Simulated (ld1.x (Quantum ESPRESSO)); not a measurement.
Building the PAW potential for radium (PBE, scalar-relativistic).

```json
{
 "Element": "radium (Ra)",
 "Generator": "ld1.x (Quantum ESPRESSO) 7.5",
 "Type": "PAW",
 "Functional": "PBE",
 "Relativity": "scalar-relativistic",
 "Frozen core": "[Xe] 4f14 5d10",
 "Valence charge": "10",
 "Reference configuration": "6s2 6p6 6d0 7s2 7p0",
 "Partial waves": "6s (bound): rcut 2.30, rcutus 2.75 bohr; 7s (bound): rcut 2.30, rcutus 2.75 bohr; 6p (bound): rcut 2.70, rcutus 3.45 bohr; 7p (bound, empty): rcut 2.70, rcutus 3.45 bohr; 6d (bound, empty): rcut 3.40, rcutus 4.25 bohr; 6d channel at 1.4 Ry: rcut 3.40, rcutus 4.25 bohr",
 "Local potential": "all-electron potential smoothed inside 2.60 bohr (lloc = -2)",
 "Core correction": "a·sin(br)/r model core, default radius (ld1.x builds one for every PAW set, though the input has nlcc=.false.)",
 "Augmentation charge": "BESSEL, radius 2.10 bohr"
}
```

Calculated quality:

```
Largest excitation error                  : +133 meV (all-electron minus pseudo) for 6s2 6p5 6d0 7s2 7p0, out of 7 test configurations
Lowest eigenvalue of the overlap operator : -0.55 (s channel); it is negative, so in a basis up to 400 Ry S is not positive definite and the file is unfit for use
```

The ghost test of this file was not conclusive. Its overlap operator is not positive definite in a basis up to 400 Ry (lowest eigenvalue s -0.55, p -0.07), so the file is unfit for use: the generalised eigenproblem breaks down once the basis is large enough, and its test numbers describe a broken file.

Generation and tests took about 2.3 s on one core of a shared server CPU.
